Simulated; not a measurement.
Results of a calculation; reference values are marked as such.
Species: Hf2+. Configuration: [Xe] 4f14 5d2.

Level of theory: Dirac Kohn-Sham, OLYP, spin-unpolarised, spherical densities, point nucleus; open shells are shared between the two j in proportion to 2j + 1 (a radial shooting solver on a logarithmic mesh with Libxc functionals).

Energy parts (hartree):
total: -15102.3576
kinetic: 16896.5484
electron-nucleus: -37575.6685
Hartree: 5891.8153
exchange-correlation: -315.0528

Orbitals (lengths in bohr, moments of r in powers of bohr; <r^-3> diverges for s and p1/2):
| orbital | occ. | eigenvalue (hartree) | <r^-3> | <r^2> | <r> | small-component weight |
|---|---|---|---|---|---|---|
| 1s1/2 | 2 | -2396.454 | - | 0.0004950 | 0.01899 | 7.34e-02 |
| 2s1/2 | 2 | -410.2597 | - | 0.007581 | 0.07976 | 1.65e-02 |
| 2p1/2 | 2 | -391.8461 | - | 0.005432 | 0.06612 | 1.66e-02 |
| 2p3/2 | 4 | -348.0525 | 14840 | 0.006638 | 0.07384 | 1.51e-02 |
| 3s1/2 | 2 | -93.93277 | - | 0.04966 | 0.2081 | 5.41e-03 |
| 3p1/2 | 2 | -85.77854 | - | 0.04569 | 0.1980 | 5.36e-03 |
| 3p3/2 | 4 | -76.38820 | 3321 | 0.05235 | 0.2124 | 4.92e-03 |
| 3d3/2 | 4 | -62.61599 | 572.1 | 0.04075 | 0.1862 | 4.80e-03 |
| 3d5/2 | 6 | -60.56514 | 491.2 | 0.04259 | 0.1907 | 4.68e-03 |
| 4s1/2 | 2 | -19.36897 | - | 0.2475 | 0.4680 | 1.77e-03 |
| 4p1/2 | 2 | -16.02887 | - | 0.2564 | 0.4744 | 1.68e-03 |
| 4p3/2 | 4 | -13.87705 | 760.8 | 0.2930 | 0.5073 | 1.51e-03 |
| 4d3/2 | 4 | -8.39303 | 113.8 | 0.3238 | 0.5280 | 1.32e-03 |
| 4d5/2 | 6 | -7.99836 | 95.69 | 0.3379 | 0.5395 | 1.27e-03 |
| 4f5/2 | 6 | -1.22401 | 16.11 | 0.5741 | 0.6671 | 8.49e-04 |
| 4f7/2 | 8 | -1.15936 | 15.33 | 0.5977 | 0.6796 | 8.28e-04 |
| 5s1/2 | 2 | -3.01881 | - | 1.447 | 1.134 | 3.72e-04 |
| 5p1/2 | 2 | -2.07180 | - | 1.802 | 1.260 | 2.99e-04 |
| 5p3/2 | 4 | -1.78314 | 99.98 | 2.118 | 1.366 | 2.56e-04 |
| 5d3/2 | 0.8 | -0.62001 | 6.507 | 5.128 | 2.078 | 1.11e-04 |
| 5d5/2 | 1.2 | -0.59824 | 5.305 | 5.465 | 2.145 | 1.04e-04 |

The highest occupied level is 5d5/2 at -16.279 eV. For comparison, the ionisation energy in NIST's Atomic Spectra Database is 22.55 eV (theoretical). In exact Kohn-Sham theory the highest level is minus the ionisation energy, but local and semilocal functionals leave it too shallow, through self-interaction and a potential that decays too fast; potentials with the right tail come closer. The density falls to 0.001 e/bohr^3 at r = 3.72 bohr.

Beside tabulated values, note that spin-unpolarised runs miss the spin-polarisation part of the exchange energy of open shells.

Timing: the run behind this took 0.26 s of wall time on one thread (processor not recorded).
